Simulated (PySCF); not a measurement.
Computed with B3LYP-D3(BJ)/def2-TZVP // TPSS-D3(BJ)/def2-SVP in PySCF 2.14.0. Gas-phase values, no solvent. B3LYP has the VWN-RPA correlation part, as in Gaussian. 

Reference species: [Zr(CH3)4] (neutral, multiplicity 1).

```yaml
mean_distance_from_the_central_atom_to_its_bonded_neighbours: 2.233 Å
charge on the central atom (Mulliken): 1.51 e
HOMO–LUMO gap: 6.11 eV
```

Changed species: [Hf(CH3)4] (M = Hf; the reference has M = Zr).

Q: What does the change do to the mean distance from the central atom to its bonded neighbours, charge on the central atom (Mulliken) and HOMO–LUMO gap?

A: the mean distance from the central atom to its bonded neighbours falls by 0.002 Å, to 2.231 Å; the charge on the central atom (Mulliken) drops by 0.12 e, to 1.39 e; the HOMO–LUMO gap rises by 0.38 eV, to 6.49 eV.
